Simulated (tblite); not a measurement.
C22H26B24 (borane linked) at step 2 of a GFN2-xTB optimisation (tblite, gas phase), coordinates in Å:

```
  1 C    18.0515   -0.0017   -0.0024
  2 B    16.9173    0.0010    1.1997
  3 B    16.9239    1.2006    0.0001
  4 C    15.7075    0.0022   -0.0045
  5 B    16.9184   -0.0013   -1.2014
  6 B    16.9175   -1.2019   -0.0019
  7 H    19.2234    0.0010   -0.0034
  8 H    16.9222    0.0024    2.4049
  9 H    16.9223    2.4056   -0.0008
 10 H    16.9166   -0.0009   -2.4059
 11 H    16.9170   -2.4086   -0.0023
 12 C    14.1668   -0.0010   -0.0009
 13 C    12.9103    0.0003    0.0031
 14 C    11.3662    0.0006   -0.0011
 15 B    10.1505   -0.7067    0.9733
 16 B    10.1505    0.9705    0.7133
 17 C     8.9409    0.0013    0.0001
 18 B    10.1513    0.7082   -0.9714
 19 B    10.1520   -0.9685   -0.7065
 20 H    10.1536   -1.4192    1.9446
 21 H    10.1489    1.9474    1.4221
 22 H    10.1501    1.4214   -1.9436
 23 H    10.1542   -1.9419   -1.4162
 24 C     7.4021   -0.0032   -0.0013
 25 C     6.1387    0.0016    0.0007
 26 C     4.5972   -0.0005    0.0017
 27 B     3.3828    0.0016    1.2024
 28 B     3.3822    1.2029    0.0007
 29 C     2.1735    0.0002   -0.0017
 30 B     3.3836    0.0005   -1.2008
 31 B     3.3854   -1.2018   -0.0007
 32 H     3.3809    0.0010    2.4075
 33 H     3.3817    2.4081   -0.0020
 34 H     3.3848   -0.0014   -2.4050
 35 H     3.3840   -2.4070   -0.0034
 36 C     0.6329    0.0016   -0.0031
 37 C    -0.6248    0.0004   -0.0039
 38 C    -2.1687    0.0015   -0.0012
 39 B    -3.3839   -0.7111    0.9681
 40 B    -3.3892    0.9713    0.7098
 41 C    -4.5940   -0.0015    0.0034
 42 B    -3.3809    0.7086   -0.9724
 43 B    -3.3819   -0.9703   -0.7118
 44 H    -3.3831   -1.4227    1.9430
 45 H    -3.3896    1.9454    1.4229
 46 H    -3.3873    1.4196   -1.9439
 47 H    -3.3832   -1.9444   -1.4222
 48 C    -6.1337    0.0014    0.0018
 49 C    -7.3943    0.0002    0.0003
 50 C    -8.9375    0.0008    0.0011
 51 B   -10.1550   -0.0055    1.2026
 52 B   -10.1479    1.1981   -0.0003
 53 C   -11.3637    0.0006   -0.0003
 54 B   -10.1565   -0.0018   -1.2025
 55 B   -10.1526   -1.2033    0.0005
 56 H   -10.1549    0.0023    2.4093
 57 H   -10.1477    2.4055   -0.0020
 58 H   -10.1519    0.0068   -2.4098
 59 H   -10.1541   -2.4090    0.0034
 60 C   -12.9057    0.0015   -0.0009
 61 C   -14.1606    0.0008    0.0005
 62 C   -15.7052   -0.0002   -0.0008
 63 B   -16.9198   -0.7089    0.9714
 64 B   -16.9212    0.9681    0.7067
 65 C   -18.0552    0.0012    0.0021
 66 B   -16.9251    0.7090   -0.9676
 67 B   -16.9193   -0.9686   -0.7100
 68 H   -16.9201   -1.4209    1.9468
 69 H   -16.9262    1.9428    1.4188
 70 H   -19.2218   -0.0030    0.0052
 71 H   -16.9238    1.4184   -1.9428
 72 H   -16.9241   -1.9460   -1.4178
```

(1) What are the forces on the atoms (eV/Å)?

## Answers

(1) 
```
  1 C     0.23    0.00    0.01
  2 B    -0.43   -0.03    0.37
  3 B    -0.49    0.41   -0.01
  4 C    -0.34   -0.03    0.05
  5 B    -0.47    0.01   -0.42
  6 B    -0.43   -0.40    0.04
  7 H    -2.53   -0.02    0.01
  8 H    -0.01   -0.01   -0.93
  9 H     0.01   -0.92    0.00
 10 H     0.01    0.00    0.91
 11 H     0.00    0.96    0.00
 12 C    -0.83    0.03    0.00
 13 C     0.67    0.00   -0.04
 14 C     0.02    0.03    0.05
 15 B     0.05   -0.11    0.13
 16 B     0.04    0.17    0.07
 17 C    -0.09   -0.01    0.00
 18 B     0.03    0.16   -0.10
 19 B     0.04   -0.19   -0.12
 20 H    -0.01    0.54   -0.73
 21 H     0.00   -0.77   -0.56
 22 H     0.00   -0.55    0.75
 23 H    -0.01    0.73    0.54
 24 C    -1.24    0.04    0.01
 25 C     1.19   -0.03    0.00
 26 C     0.05    0.02   -0.01
 27 B     0.01   -0.01    0.18
 28 B     0.04    0.19   -0.01
 29 C    -0.09    0.00    0.01
 30 B     0.03    0.01   -0.20
 31 B     0.00   -0.19    0.02
 32 H     0.00    0.00   -0.92
 33 H     0.00   -0.93    0.01
 34 H     0.00    0.01    0.90
 35 H     0.00    0.93    0.01
 36 C    -0.82   -0.01    0.01
 37 C     0.75    0.01    0.02
 38 C     0.02    0.00    0.01
 39 B     0.06   -0.12    0.19
 40 B     0.07    0.15    0.09
 41 C    -0.08    0.03   -0.05
 42 B    -0.01    0.09   -0.10
 43 B     0.00   -0.15   -0.10
 44 H     0.00    0.56   -0.77
 45 H     0.00   -0.78   -0.57
 46 H     0.01   -0.53    0.73
 47 H     0.00    0.75    0.55
 48 C    -1.03   -0.03    0.00
 49 C     0.96    0.00    0.01
 50 C     0.03   -0.02   -0.01
 51 B     0.02    0.04    0.21
 52 B     0.00    0.27    0.01
 53 C    -0.07    0.01    0.00
 54 B     0.05   -0.02   -0.21
 55 B     0.04   -0.20   -0.02
 56 H     0.00   -0.01   -0.95
 57 H     0.00   -0.96    0.01
 58 H    -0.01   -0.02    0.96
 59 H     0.01    0.93   -0.01
 60 C    -0.60    0.00    0.01
 61 C     0.63    0.00   -0.01
 62 C     0.28   -0.01    0.02
 63 B     0.46   -0.24    0.28
 64 B     0.48    0.39    0.31
 65 C    -0.08   -0.09    0.01
 66 B     0.50    0.23   -0.39
 67 B     0.44   -0.33   -0.18
 68 H     0.00    0.57   -0.79
 69 H     0.01   -0.77   -0.56
 70 H     2.44    0.01   -0.01
 71 H    -0.01   -0.55    0.76
 72 H     0.01    0.78    0.55
```

Timing: the GFN2-xTB geometry optimisation behind this (72 atoms in its input) needed 2.8 s of wall time on 8 threads of Arm Neoverse V1, with a peak memory of 0.14 GiB. The host was shared, so the time is rough.
